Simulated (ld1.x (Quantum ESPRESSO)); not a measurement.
**boron: excitation energies, all-electron against ultrasoft**

- Element: B (Z = 5)
- Generator: ld1.x (Quantum ESPRESSO) 7.5
- Type: ultrasoft
- Functional: PBE
- Relativity: scalar-relativistic
- Frozen core: [He]
- Valence charge: 3
- Reference configuration: 2s1 2p2
- Partial waves: 2s (bound): rcut 1.50, rcutus 1.65 bohr; 2s channel at 0.3 Ry: rcut 1.50, rcutus 1.65 bohr; 2p (bound): rcut 3.05, rcutus 3.50 bohr; 2p channel at 0.6 Ry: rcut 3.05, rcutus 3.50 bohr; 3d channel at 0.4 Ry: rcut 2.15, rcutus 2.85 bohr; 3d channel at 2.8 Ry: rcut 2.15, rcutus 2.85 bohr
- Local potential: all-electron potential smoothed inside 2.40 bohr (lloc = -2)
- Core correction: none
- Augmentation charge: built from norm-conserving waves at rcut, not smoothed further

Energies are relative to the spin-unpolarised reference configuration 2s1 2p2; without spin polarisation the order of configurations can differ from experiment. The frozen-core shift is the all-electron ΔE with the core orbitals held at their reference shape minus the fully relaxed ΔE.

Its overlap operator is not positive definite in a basis up to 400 Ry (lowest eigenvalue d -91048.04), so the file is unfit for use: the generalised eigenproblem breaks down once the basis is large enough, and its test numbers describe a broken file.

| valence configuration | charge | ΔE all-electron (eV) | error AE − PS (meV) | frozen-core shift (meV) |
| --- | --- | --- | --- | --- |
| 2s2 2p1 | 0 | -5.851 | -13 | +0.4 |
| 2s2 2p0 | +1 | 2.369 | +163 | +0.5 |
| 2s1 2p0 | +2 | 27.791 | +520 | +3.5 |
| 2s2 2p1.3 | -0.3 | -6.589 | -47 | +0.4 |
| 2s0 2p3 | 0 | 5.870 | -23 | +0.5 |
| 2s2 2p0.5 | +0.5 | -2.963 | +25 | +0.4 |
| 2s1 2p1 | +1 | 8.510 | -96 | +0.2 |

Levels in the configuration 2s1 2p1:

| level | all-electron (eV) | pseudo (eV) |
| --- | --- | --- |
| 2s | -19.592 | -19.885 |
| 2p | -13.457 | -13.468 |

A Bessel basis up to 400 Ry misses an occupied level by 0.32 Ry, so cutoffs and ghosts were not judged.

The calculation behind this took 1.9 s of wall time on one thread (processor not recorded).
